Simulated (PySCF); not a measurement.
C₇H₁₀NO (charge +1).
SMILES with atom numbers: `[CH2:1]=[CH:2][CH2:3][c:4]1[cH:5][o:6][cH:7][n+:8]1[CH3:9]` (hydrogens: H10, H11 on C1; H12 on C2; H13, H14 on C3; H15 on C5; H16 on C7; H17, H18, H19 on C9)

All values: wB97X-D/def2-SVPD (PySCF, non-relativistic), on one gas-phase PBE0-D3(BJ)/def2-SVP geometry that isn't relaxed in the solvent. The solvent is an IEF-PCM continuum (van der Waals radii × 1.2), and excitations are vertical TDDFT with non-equilibrium linear response and a frozen core. The model holds no explicit solvent molecules, cavitation or dispersion.

Gas-phase singlets (H = HOMO, L = LUMO):

```
state  E (eV)  λ (nm)      f  leading configurations
   S1   5.862     211  0.060      H→L 68%, H-1→L 29%
   S2   6.146     202  0.071      H-1→L 66%, H→L 31%
   S3   6.716     185  0.156               H→L+1 97%
   S4   7.378     168  0.117  H-1→L+1 66%, H-3→L 17%
   S5   7.689     161  0.204    H→L+2 60%, H→L+3 26%
```

**Question.** Give the list for chloroform (ε = 4.711), n² = 2.09.

**Answer.** 
```json
{"state": "S1", "E (eV)": "5.992", "λ (nm)": "207", "f": "0.152", "leading configurations": "H-1→L 75%, H→L 22%", "change by rank (eV)": "+0.130"}
{"state": "S2", "E (eV)": "6.590", "λ (nm)": "188", "f": "0.038", "leading configurations": "H→L 76%, H-1→L 20%", "change by rank (eV)": "+0.444"}
{"state": "S3", "E (eV)": "6.911", "λ (nm)": "179", "f": "0.431", "leading configurations": "H→L+1 90%", "change by rank (eV)": "+0.195"}
{"state": "S4", "E (eV)": "7.353", "λ (nm)": "169", "f": "0.016", "leading configurations": "H-1→L+1 71%, H-3→L 10%", "change by rank (eV)": "-0.025"}
{"state": "S5", "E (eV)": "7.651", "λ (nm)": "162", "f": "0.167", "leading configurations": "H→L+2 81%, H→L+3 11%", "change by rank (eV)": "-0.038"}
```

**Question.** The ground-state energy changes by -1.845 eV from gas to chloroform. By how much does the total energy of gas-phase S2 change?

**Answer.** E(S2) = E(S0) + excitation energy, so it changes by -1.845 − 0.154 = -1.999 eV: it is lowered more than the ground state, which is what a red shift means. This is the vertical state, with the slow part of the continuum still set for S0.

**Question.** How do the frontier levels move from gas to chloroform?

**Answer.** 
```json
{"orbital": "LUMO+2", "gas (eV)": "-1.73", "solvent (eV)": "1.33", "change (eV)": "+3.06", "Löwdin shares, gas": "C1 18 %, C2 16 %, C7 10 %, C4 10 %", "Löwdin shares, solvent": "C2 19 %, C1 19 %, C4 14 %, C5 13 %"}
{"orbital": "LUMO+1", "gas (eV)": "-2.70", "solvent (eV)": "0.55", "change (eV)": "+3.25", "Löwdin shares, gas": "C4 26 %, C5 24 %, N8 10 %, C1 7 %", "Löwdin shares, solvent": "C4 20 %, C5 18 %, C1 14 %, C2 13 %"}
{"orbital": "LUMO", "gas (eV)": "-4.09", "solvent (eV)": "-0.60", "change (eV)": "+3.49", "Löwdin shares, gas": "C7 36 %, N8 21 %, O6 21 %, C5 8 %", "Löwdin shares, solvent": "C7 36 %, N8 21 %, O6 21 %, C5 8 %"}
{"orbital": "HOMO", "gas (eV)": "-13.33", "solvent (eV)": "-10.40", "change (eV)": "+2.93", "Löwdin shares, gas": "C2 38 %, C1 38 %, C3 6 %", "Löwdin shares, solvent": "C1 36 %, C2 36 %, C3 6 %"}
{"orbital": "HOMO-1", "gas (eV)": "-14.41", "solvent (eV)": "-11.05", "change (eV)": "+3.36", "Löwdin shares, gas": "C5 28 %, C4 22 %, C7 14 %, C3 7 %", "Löwdin shares, solvent": "C5 28 %, C4 22 %, C7 14 %, C3 7 %"}
{"orbital": "HOMO-2", "gas (eV)": "-15.77", "solvent (eV)": "-12.74", "change (eV)": "+3.03", "Löwdin shares, gas": "C1 24 %, C2 20 %, H10 11 %, H12 11 %", "Löwdin shares, solvent": "C2 18 %, C1 18 %, N8 10 %, C3 10 %"}
{"orbital": "HOMO-3", "gas (eV)": "-16.61", "solvent (eV)": "-13.23", "change (eV)": "+3.38", "Löwdin shares, gas": "N8 27 %, O6 17 %, C9 17 %, H18 8 %", "Löwdin shares, solvent": "N8 21 %, C9 14 %, O6 14 %, C1 8 %"}
```

The HOMO–LUMO gap goes from 9.25 to 9.80 eV. Rows go by rank; for HOMO-2 and LUMO+1 the atom shares or the degeneracy differ between the runs, so the row needn't follow one orbital.

Hardware: one thread of an Arm Neoverse V1, shared host with 64 logical CPUs at a one-minute load of 29. Cost: 62 s, 1.4 GiB resident at most. This is the whole response run at wB97X-D/def2-SVPD in chloroform, SCF included.

Shape of the structure used: `[CH2:1]=[CH:2][CH2:3][c:4]1[cH:5][o:6][cH:7][n+:8]1[CH3:9]`: C1–C2–C3–C4 126°, C2–C3–C4–C5 109°.

Note: wB97X-D ran without an empirical dispersion term, which enters the total energy and its gradient alone.
